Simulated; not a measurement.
Reactions of C$_{6}$H$_{12}$, SMILES `C/C=C\CCC`.

Computed with an electronic-structure code on PBE0-D4/def2-TZVP structures; ΔE is electronic, products minus reactants. CBS: MP2 limit from def2 TZ/QZ plus the TZ coupled-cluster correction, frozen cores. This one scheme is used for every species. Double bonds are as drawn, so ΔE can hold a change between cis and trans. Functionals use def2-TZVPP. Elements past krypton have def2 core potentials. For Ge, Hf, Se outer-core shells are correlated without core-valence functions, which leaves a few kJ/mol of doubt a bond. Scalar relativity is left out up to krypton. One conformer a species, not always the lowest.

```tsv
reaction	ωB97X-V (kcal/mol)	HF/CBS(def2) (kcal/mol)
`C/C=C\CCC` + `B[SeH]` → `B[Se]CC` + `C/C=C\C`	-0.2	0.1
`C/C=C\CCC` + `C#N` → `C/C=C\C#N` + propane	-10.5	-12.9
`C/C=C\CCC` + `[NH2][GeH]([F])[Cl]` → `C[NH][GeH]([F])[Cl]` + `C/C=C\CC`	9.7	8.2
`C/C=C\CCC` + `C[N](C)[Hf]([OH])([Cl])[N](C)C` → `CC[O][Hf]([Cl])([N](C)C)[N](C)C` + `C/C=C\C`	6.7	5.2
`C/C=C\CCC` + `CC(N)F` → `CNC(C)F` + `C/C=C\CC`	6.7	5.6
```

**Question.** Give the CCSD(T)/CBS values in the same order. (Best estimate.)

**Answer.** The program gave: -0.9, -9.3, 10.3, 8.0, 7.5 kcal/mol.

Largest T1 diagnostic: 0.014, for `C#N`.

Wall times of runs on species here: PBE0-D4/def2-TZVP vibrational analysis (9 runs), 3.6 s to 4.4 min each. They ran on 2 to 4 threads of various AMD EPYC, Arm Neoverse and Intel Xeon processors (where recorded), plus one NVIDIA H100 GPU for one of the runs. Some shared hosts and GPUs; development build.
